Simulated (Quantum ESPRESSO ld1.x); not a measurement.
Species: Fm IV. Configuration: [Rn] 5f10 6d1 (not the ground configuration). All-electron calculation, scalar-relativistic Kohn-Sham, PW91, spin-unpolarised, spherical densities, point nucleus. Program: ld1.x of Quantum ESPRESSO 7.5.

Normalised radial functions P(r) = r R(r), r in bohr:

r,5p,6s
0.002295,0.0289,0.1365
0.002671,0.0364,0.1432
0.00311,0.0458,0.1486
0.00362,0.0575,0.1521
0.004215,0.0720,0.1530
0.004907,0.0897,0.1506
0.005758,0.1125,0.1436
0.006703,0.1385,0.1316
0.007804,0.1694,0.1135
0.009085,0.2052,0.0886
0.01058,0.2457,0.0564
0.01231,0.2901,0.0171
0.01433,0.3367,-0.0285
0.01669,0.3824,-0.0782
0.01943,0.4226,-0.1285
0.02261,0.4509,-0.1744
0.02633,0.4592,-0.2089
0.03065,0.4382,-0.2242
0.03568,0.3785,-0.2127
0.04154,0.2732,-0.1682
0.04836,0.1206,-0.0895
0.05629,-0.0713,0.0175
0.06553,-0.2815,0.1374
0.07629,-0.4748,0.2447
0.08882,-0.6042,0.3080
0.1034,-0.6204,0.2974
0.1204,-0.4878,0.1972
0.1401,-0.2044,0.0182
0.1631,0.1826,-0.1951
0.1899,0.5748,-0.3709
0.2211,0.8435,-0.4318
0.2574,0.8716,-0.3286
0.2996,0.6049,-0.0720
0.3488,0.0864,0.2567
0.4061,-0.5471,0.5285
0.4728,-1.1127,0.6176
0.5504,-1.4534,0.4600
0.6407,-1.5004,0.0876
0.7519,-1.2789,-0.4065
0.8753,-0.9340,-0.8176
1.019,-0.5859,-1.0582
1.186,-0.3150,-1.0920
1.381,-0.1440,-0.9543
1.608,-0.0552,-0.7220
1.872,-0.0174,-0.4758
2.179,-0.0044,-0.2721
2.537,-0.0009,-0.1336
2.953,-0.0001,-0.0555
3.438,0.0000,-0.0191
4.002,0.0000,-0.0054
4.659,0.0000,-0.0012
5.424,0.0000,-0.0002
6.314,0.0000,0.0000
7.351,0.0000,0.0000

5p: eigenvalue -319.51 eV, 3 radial nodes at r = 0.0533, 0.152, 0.356 bohr, <r> = 0.642 bohr, 90 % of the charge inside 0.911 bohr. 6s: eigenvalue -93.716 eV, 5 radial nodes at r = 0.0131, 0.0550, 0.142, 0.310, 0.660 bohr, <r> = 1.22 bohr, 90 % of the charge inside 1.74 bohr.

Timing: the calculation behind this took 0.9 s on one thread (processor not recorded).
